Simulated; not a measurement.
All-electron atom: Nb2+ in [Ar] 3d10 4s2 4p5.5 4d3.5 (fractional occupations, a model configuration). All-electron calculation, Dirac Kohn-Sham, B86b exchange with PBE correlation, spin-unpolarised, spherical densities, point nucleus; open shells fill j = l - 1/2 first. Program: a radial shooting solver on a logarithmic mesh with Libxc functionals.

Unscreened Slater integrals over Kohn-Sham orbitals (cm^-1). Large and small components are both included. Empty in this configuration: 4d5/2.

| integral | value |
|---|---|
| F0(4d3/2,4d3/2) | 109440 |
| F2(4d3/2,4d3/2) | 54621 |
| F0(4d3/2,4p3/2) | 125880 |
| F2(4d3/2,4p3/2) | 60554 |
| G1(4d3/2,4p3/2) | 74702 |
| G3(4d3/2,4p3/2) | 45370 |
| F0(4d3/2,4p1/2) | 126820 |
| G1(4d3/2,4p1/2) | 73773 |
| F0(4d3/2,4s1/2) | 130440 |
| G2(4d3/2,4s1/2) | 52282 |
| F0(4d3/2,4d5/2) | 108990 |
| F2(4d3/2,4d5/2) | 54395 |
| G2(4d3/2,4d5/2) | 54381 |
| G4(4d3/2,4d5/2) | 35349 |
| F0(4p3/2,4p3/2) | 152580 |
| F2(4p3/2,4p3/2) | 80248 |
| F0(4p3/2,4p1/2) | 154320 |
| G2(4p3/2,4p1/2) | 81022 |
| F0(4p3/2,4s1/2) | 161050 |
| G1(4p3/2,4s1/2) | 108630 |
| F0(4p3/2,4d5/2) | 125190 |
| F2(4p3/2,4d5/2) | 60011 |
| G1(4p3/2,4d5/2) | 73809 |
| G3(4p3/2,4d5/2) | 44821 |
| F0(4p1/2,4p1/2) | 156130 |
| F0(4p1/2,4s1/2) | 163150 |
| G1(4p1/2,4s1/2) | 111000 |
| F0(4p1/2,4d5/2) | 126110 |
| G3(4p1/2,4d5/2) | 44202 |
| F0(4s1/2,4s1/2) | 171310 |
| F0(4s1/2,4d5/2) | 129660 |
| G2(4s1/2,4d5/2) | 51452 |
| F0(4d5/2,4d5/2) | 108550 |
| F2(4d5/2,4d5/2) | 54178 |
| F4(4d5/2,4d5/2) | 35214 |

The run behind this needed 0.13 s on one thread (processor not recorded).
